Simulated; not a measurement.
Harmonic frequencies (cm⁻¹) at PBE0-D4/def2-TZVP from the program: 46, 130, 270, 296, 452, 589, 657, 826, 978, 1153, 1197, 1243, 1452, 3111, 3204.

Each molecule was computed in one conformer, which needn't be the lowest.

(1) Which molecule is it?
A. `ClC(=[Se])CBr`
B. `[Cl][In]([Cl])[CH]1BO1`
C. `B[O][GaH2]`
D. `OB1CS1`

## Answers

(1) A.

Wall-clock times of runs on species here: PBE0-D4/def2-TZVP vibrational analysis (4 runs), 78 s to 2.4 min each. They ran on 2 to 4 threads of various AMD EPYC, Arm Neoverse and Intel Xeon processors, plus one NVIDIA H100 GPU for one of the runs. Shared hosts and GPUs; development build.
